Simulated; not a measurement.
Values are calculated unless marked as measured or tabulated.
Species: Ru21+. Configuration: [Ar] 3d5 (the NIST ground configuration).

Level of theory: scalar-relativistic Kohn-Sham, PBE, spin-polarised, spherical densities, point nucleus; open shells are filled with parallel spins first (spin-orbit coupling, left out, can overturn this in heavy ions) (a radial shooting solver on a logarithmic mesh with Libxc functionals).

Energy parts (eV):
| part | energy |
|---|---|
| total | -116766.228 |
| kinetic | 120979.917 |
| electron-nucleus | -263925.511 |
| Hartree | 29145.219 |
| exchange-correlation | -2965.853 |

Orbitals (lengths in bohr, moments of r in powers of bohr; r(max) is where P^2 peaks; r(90%) holds 90 % of the orbital's charge):
orbital	occ.	eigenvalue (eV)	<r>	r(90%)	<r^2>	r(max)
1s up	1	-22699.28	0.03344	0.0599	0.001510	0.02172
1s down	1	-22699.21	0.03344	0.0599	0.001510	0.02172
2s up	1	-3910.778	0.1452	0.224	0.02483	0.1228
2s down	1	-3899.077	0.1449	0.224	0.02473	0.1226
2p up	3	-3583.524	0.1265	0.206	0.01953	0.09815
2p down	3	-3574.780	0.1262	0.205	0.01943	0.09801
3s up	1	-1220.326	0.3798	0.555	0.1644	0.3498
3s down	1	-1206.180	0.3815	0.558	0.1658	0.3506
3p up	3	-1113.317	0.3741	0.558	0.1616	0.3402
3p down	3	-1098.775	0.3762	0.561	0.1634	0.3413
3d up	5	-953.3741	0.3415	0.530	0.1364	0.2804
3d down	0	-936.0421	0.3442	0.535	0.1388	0.2822

The highest occupied level is 3d up at -953.37 eV. The density falls to 0.001 e/bohr^3 at r = 1.13 bohr. For comparison, the ionisation energy in NIST's Atomic Spectra Database is 981 eV (theoretical). In exact Kohn-Sham theory the highest level is minus the ionisation energy, but local and semilocal functionals leave it too shallow, through self-interaction and a potential that decays too fast; potentials with the right tail come closer. Summed over all electrons, <r^2> = 2.157 bohr^2, which gives a Langevin (diamagnetic) susceptibility term of -1.71 x 10^-6 cm^3/mol. Spin moment in Bohr magnetons: 5.

The run behind this took 0.19 s of wall time on one thread (processor not recorded).
